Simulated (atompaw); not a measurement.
Building the PAW (atompaw) potential for Ni (Z = 28) (LDA (PW92), scalar-relativistic).

atompaw 4.2.0.5 input, output lines left out:

```
Ni 28
LDA-PW scalarrelativistic loggrid 1500 logderivrange -10 5 376
4 4 3 0 0 0
4 0 1
4 1 1
3 2 8
0 0 0
c
c
v
v
c
v
v
v
2
1.20 0.85 1.00 1.10
n
n
y
-0.45
n
custom polynom vanderbiltortho gaussian
3 -0.5 troulliermartins
0.80
1.15
1.20
1.20
0.90
1.20
```

All-electron outer shells of the reference configuration (LDA (PW92), scalar-relativistic, ld1.x):

| shell | level (eV) | outermost node (bohr) | outermost maximum (bohr) |
| --- | --- | --- | --- |
| 2s | -981.70 | 0.07 | 0.21 |
| 2p | -846.03 | – | 0.16 |
| 3s | -112.46 | 0.30 | 0.64 |
| 3p | -73.23 | 0.27 | 0.65 |
| 3d | -11.05 | – | 0.63 |
| 4s | -7.10 | 0.92 | 2.18 |
| 4p | -2.26 | 1.00 | 2.98 |

(1) Is a potential produced?

Results:

(1) No. atompaw 4.2.0.5 stopped with "atompaw: The overlap operator has at least one negative eigenvalue!": the overlap operator built from these waves and projectors is not positive definite.

The atompaw run behind this lasted 11 s of wall time on one thread (processor not recorded).
